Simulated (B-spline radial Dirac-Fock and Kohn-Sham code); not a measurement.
## Scattering functions of Th⁸⁸⁺

System: Th⁸⁸⁺, configuration 1s2.

Input file task.json (cfg lists n, l and occupation; rrms is the nuclear radius in fm):

```json
{"items": [{
  "Z": 90,
  "q": 88,
  "cfg": [[1, 0, 2]],
  "A": 232,
  "rrms": 5.7848,
  "do": ["scatter"],
  "s": [0.0, 0.07, 0.09, 0.1, 0.12, 0.14, 0.16, 0.19, 0.23, 0.27, 0.32, 0.37, 0.44, 0.52, 0.61, 0.72, 0.85, 1.0, 1.18, 1.39, 1.64, 1.93, 2.28],
  "pz": [0, 0.1, 0.14, 0.19, 0.27, 0.38, 0.53, 0.73, 1.0, 1.4, 2.0, 2.8, 3.9, 5.4, 7.5, 10.0, 15.0, 20.0, 28.0, 39.0, 55.0],
  "hv_scatter": [1000, 2000, 5000, 10000, 30000, 100000, 200000, 1000000]
}]}
```

Launch: `python xray_run.py task.json out`

The computed values come from a radial finite-basis atomic code: relativistic Hartree-Fock (Dirac-Fock) wave functions, averaged over the configuration. f₀ is the Fourier transform of the spherical electron density, S the Waller-Hartree incoherent function, and s = sin θ/λ. The electron scattering factor follows from the Mott-Bethe formula f_e = 0.023934 Å⁻¹·(Z − f₀)/s².

```tsv
s (Å⁻¹)	f₀	S	f_e (Å)
0	2.000	0.000	–
0.07	2.000	0.000	429.835
0.09	2.000	0.000	260.024
0.1	2.000	0.000	210.619
0.12	2.000	0.000	146.263
0.14	2.000	0.000	107.459
0.16	2.000	0.000	82.273
0.19	2.000	0.000	58.343
0.23	2.000	0.000	39.815
0.27	2.000	0.001	28.892
0.32	2.000	0.001	20.568
0.37	1.999	0.001	15.385
0.44	1.999	0.002	10.879
0.52	1.999	0.002	7.789
0.61	1.998	0.003	5.660
0.72	1.998	0.004	4.063
0.85	1.997	0.006	2.915
1	1.996	0.008	2.106
1.18	1.994	0.011	1.513
1.39	1.992	0.016	1.090
1.64	1.989	0.022	0.783
1.93	1.985	0.030	0.566
2.28	1.979	0.042	0.405
```

f₀ starts at the number of electrons, 2. The sum of ⟨r²⟩ over the electrons is 0.0005507 bohr². For an ion f_e diverges as s goes to zero, because of the net charge.
